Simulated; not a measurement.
Consider the formal exchange of groups at the Se–B bond: `[SiH3]B(Cl)[SeH]` + `CS[SiH3]` → `CS[SiH2][SeH]` + `[SiH3]BCl`.

Gas-phase electronic energies from the program, PBE0-D4/def2-TZVP geometries. CCSD(T)/CBS adds triple-zeta CCSD(T) − MP2 to the extrapolated MP2 energy (def2 sets, frozen cores). This one scheme is used for every species. Functionals use def2-TZVPP. B3LYP here is the variant with VWN-RPA as its local correlation; programs differ in this. For Se outer-core shells are correlated without core-valence functions, which leaves a few kJ/mol of doubt a bond. Scalar relativity is left out up to krypton. One conformer a species, not always the lowest.

```tsv
level	ΔE (kJ/mol)	difference from CCSD(T)/CBS
PBE-D4	22.4	3.3
r2SCAN-D4	21.7	2.6
PBE0-D4	19.0	-0.1
B3LYP-D4	18.4	-0.7
ωB97X-V	16.8	-2.3
ωB97M-V	16.4	-2.7
B2PLYP	20.1	1.0
PBE	22.3	3.2
r2SCAN	21.8	2.7
PBE0	19.1	0.0
B3LYP	18.1	-1.0
HF/def2-TZVPP	8.6	-10.5
MP2/def2-TZVPP	24.0	4.9
SCS-MP2/def2-TZVPP	22.0	2.9
CCSD/def2-TZVPP	19.8	0.7
CCSD(T)/def2-TZVPP	22.5	3.4
HF/def2-QZVPP	8.2	-10.9
MP2/def2-QZVPP	21.8	2.7
SCS-MP2/def2-QZVPP	20.0	0.9
HF/CBS(def2)	8.1	-11.0
MP2/CBS(def2)	20.5	1.4
CCSD/CBS(def2)	16.4	-2.7
CCSD(T)/CBS	19.1	0
```

Largest T1 diagnostic among the species: 0.014.

From PBE to PBE0 (25 % exact exchange), in def2-TZVPP and without D4, ΔE moves by −3.2 kJ/mol. In def2-TZVPP, CCSD(T) changes the Hartree–Fock value by +13.9 kJ/mol (the triples alone add +2.7 kJ/mol) and MP2 changes it by +15.3 kJ/mol.

CCSD(T)/CBS has its own doubt, a few kJ/mol and more with outer-core shells, so smaller differences from it don't rank the levels.

Wall-clock times of runs on species here (7 to 10 atoms): PBE-D4/def2-TZVPP single point (4 runs), 1.1 to 2.9 s each on 2 to 4 threads; CCSD(T)/def2-TZVPP single point (4 runs), 2.2 s to 3.1 min each on 2 to 4 threads, plus one NVIDIA H100 GPU for one of the runs. They ran on various AMD EPYC and Arm Neoverse processors. The hosts and some GPUs were shared with other jobs. The program was a development build.
